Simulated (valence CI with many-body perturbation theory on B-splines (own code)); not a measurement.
E1 line list for Bh XLV

Computed by configuration interaction combined with many-body perturbation theory (CI+MBPT): three valence electrons over a frozen Dirac-Fock core [Kr] 4d10 4f14, radial functions for each j: 11 s, 11 p, 9 d, 7 f, 5 g, 2 h, 1 i, with the one-electron correlation potential Σ1 (screened to all orders), the two-electron term Σ2, the three-electron term Σ3, Breit, model QED; selected single and double excitations, second order for the rest (own B-spline code, finite nucleus).

No measured spectrum was set against this ion. As an estimate, large intervals hold to a few tenths of a per cent, small ones and those within an open d or f shell to about a per cent. The list stops below the first excitations out of the core. The start configuration was taken from a lighter ion of the sequence.

Lines 1 to 9 of 9 in falling wavelength, among levels below 2716500 cm⁻¹, chosen from the strongest by gf and those to the six lowest levels. Wavelengths and rates use the calculated energies. Electric multipoles are in the length gauge, E1 and E2 with the static RPA response of the core. Weak lines are less certain than strong ones. Lines between different terms over intervals too small for the method are left out, as are lines whose strength nearly cancels. The highest levels of a list are the least certain.

Levels are named by their leading jj configuration (3d3/2^4 stands for four electrons in 3d with j = 3/2), which in mixed levels can hold well under half, so a name can repeat and another be missing. Letters in brackets count levels of one name in rising energy.

```tsv
λ vac (nm)	Upper	Lower	A (s⁻¹)	S (a.u.)
13.80	(5s 5p1/2 5p3/2) J=3/2 [a]	(5s^2 5p3/2) J=3/2	4.40e+09	2.28e-02
12.77	(5s 5p1/2 5p3/2) J=5/2	(5s^2 5p3/2) J=3/2	2.48e+10	1.53e-01
12.48	(5s^2 5p3/2) J=3/2	(5s 5p1/2^2) J=1/2	9.00e+07	3.46e-04
12.24	(5s 5p1/2^2) J=1/2	(5s^2 5p1/2) J=1/2	5.66e+10	1.02e-01
11.72	(5s 5p1/2 5p3/2) J=3/2 [b]	(5s^2 5p3/2) J=3/2	3.52e+10	1.12e-01
11.65	(5s 5p1/2 5p3/2) J=1/2	(5s^2 5p3/2) J=3/2	4.06e+10	6.33e-02
4.268	(5s 5p1/2 5p3/2) J=3/2 [a]	(5s^2 5p1/2) J=1/2	2.90e+10	4.45e-03
4.046	(5s 5p1/2 5p3/2) J=3/2 [b]	(5s^2 5p1/2) J=1/2	1.82e+12	2.38e-01
4.037	(5s 5p1/2 5p3/2) J=1/2	(5s^2 5p1/2) J=1/2	2.73e+12	1.78e-01
```

Time and hardware: the calculation behind this needed 46 s of wall time on one thread of AMD EPYC 9B45 (Zen 5). The host was shared, so the time is rough.
